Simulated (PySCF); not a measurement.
**Structure from NMR data**

The spectra below were simulated for a compound C4H9NO2Si.

1H NMR (300 MHz, computed): δ 9.26 (s, 1H), 5.00 (s, 2H), 4.06 (s, 3H), 2.65 (s, 3H).

13C{1H} NMR (computed): δ 187.1 (CH), 173.6 (C), 52.1 (CH3), 29.5 (CH3).

Method: shieldings: GIAO PBE0/pcSseg-1, coordinates at the GFN2-xTB level, in PySCF 2.14.0 with density-fitted response routines (fast rotation and ring inversion assumed for equivalent nuclei, non-relativistic Hamiltonian, in vacuum, single conformer).

δ = σ(ref) − σ, references computed at the same level: TMS for 1H (σ = 31.72 ppm), 13C (σ = 186.93 ppm).

Q: Which candidate is it?
A. C/C(C=O)=N/CO[SiH3]
B. C=CO[SiH2]CC(N)=O
C. COCCO[SiH2]C#N
D. [H]/N=C\[SiH]1OCCCO1
E. CO[SiH2]/N=C(/C)C=O
F. C=NC(=C)O[SiH2]OC

A: E. 

1. The formula gives 2 degrees of unsaturation (no ring in the answer).
2. 4 carbon signals for 4 carbons: no two carbons are equivalent.
3. Carbon types of the structure: 1 × C, 1 × CH, 2 × CH3, leaving 2 H on heteroatoms.
4. δC 187.1: aldehyde carbonyl carbon; low-lying n→π* states of the double bond to the heteroatom give a large paramagnetic term (-252 ppm).
5. δC 173.6: C=N carbon.
6. δC 52.1: methyl carbon bonded to O; pulled downfield by the heteroatom.
7. δH 9.26: hydrogen on an aldehyde carbonyl carbon; the C=O anisotropy and electron withdrawal place aldehyde protons far downfield.
8. δH 4.06: hydrogen on a methyl carbon bonded to O; its carbon carries O, an electronegative neighbour.

The others: [H]/N=C\[SiH]1OCCCO1 would give 3 carbon signals, not 4; COCCO[SiH2]C#N has carbons computed at 126.4, 76.4, 65.8, 59.0, with a different DEPT pattern; C=CO[SiH2]CC(N)=O would give 5 signals for carbon-bound and other non-exchanging H, not 4; C/C(C=O)=N/CO[SiH3] has carbons computed at 202.9, 171.4, 85.0, 23.2, with a different DEPT pattern; C=NC(=C)O[SiH2]OC would give 6 signals for carbon-bound and other non-exchanging H, not 4.

Shifts are as computed. Against solution values, carbons near 30 ppm lie about +3 ppm off and those near 130 ppm about +5 ppm. Of 1309 compounds with measured shifts, 239 miss one by over three times the rms of a fit or turn the order of signals round; such compounds aren't used in these exercises. Multiplicities follow the n + 1 count of equivalent neighbours, as no J values were calculated; m marks all less simple cases, F and P coupling included.

Cost: 6 timed runs behind this (PBE0/pcSseg-1 NMR shielding; inputs of 17 atoms) took 43 s to 1.8 min of wall time each (median 62 s), on one thread of Arm Neoverse N1 or Intel Xeon at 2.5 GHz (where recorded). Some hosts were shared with other jobs.
